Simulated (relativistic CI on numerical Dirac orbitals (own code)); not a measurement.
Inner-shell lines of Lv⁹⁸⁺

Calculated at this level of theory: Dirac-Coulomb-Breit CI, separate exchange-only KLI orbitals for each configuration, a model potential for QED, valence Slater integrals scaled by 0.9 (own radial code, finite nucleus).

Configurations in the expansion (outside the closed core 1s2 2s2 3s2 3p6): 2p6, 2p5 3d, 2p5 4s, 2p5 4d. Levels of other configurations are missing.

The table holds the strongest lines. The upper levels have an inner-shell vacancy. Auger decay, open to those above the ionisation limit, is not computed, and radiative decays to configurations outside the model are missing too. Absolute energies can be off by a few tenths of a per cent, and at this charge the scaling can make term splittings too narrow, so close lines can change order. LS names give the leading component, which can be well under half, for lower levels too. Brackets number the levels in order of energy.

```json
{"E (eV)": "23055.8", "Upper": "2p5 3d 3P°_1 [4]", "Lower": "2p6 1S_0 [1]", "A (s⁻¹)": "1.43e+15", "gA (s⁻¹)": "4.28e+15"}
{"E (eV)": "23739.5", "Upper": "2p5 3d 1P°_1 [9]", "Lower": "2p6 1S_0 [1]", "A (s⁻¹)": "1.64e+16", "gA (s⁻¹)": "4.93e+16"}
{"E (eV)": "28714.6", "Upper": "2p5 4s 1P°_1 [11]", "Lower": "2p6 1S_0 [1]", "A (s⁻¹)": "4.87e+14", "gA (s⁻¹)": "1.46e+15"}
{"E (eV)": "30489.0", "Upper": "2p5 4d 3P°_1 [14]", "Lower": "2p6 1S_0 [1]", "A (s⁻¹)": "4.43e+14", "gA (s⁻¹)": "1.33e+15"}
{"E (eV)": "30763.3", "Upper": "2p5 4d 1P°_1 [19]", "Lower": "2p6 1S_0 [1]", "A (s⁻¹)": "5.55e+15", "gA (s⁻¹)": "1.66e+16"}
{"E (eV)": "36392.5", "Upper": "2p5 3d 3D°_1 [21]", "Lower": "2p6 1S_0 [1]", "A (s⁻¹)": "1.18e+16", "gA (s⁻¹)": "3.55e+16"}
{"E (eV)": "42034.3", "Upper": "2p5 4s 3P°_1 [24]", "Lower": "2p6 1S_0 [1]", "A (s⁻¹)": "1.37e+14", "gA (s⁻¹)": "4.10e+14"}
{"E (eV)": "43823.4", "Upper": "2p5 4d 3D°_1 [27]", "Lower": "2p6 1S_0 [1]", "A (s⁻¹)": "4.70e+15", "gA (s⁻¹)": "1.41e+16"}
```

The calculation behind this took 0.28 s on one thread (processor not recorded).
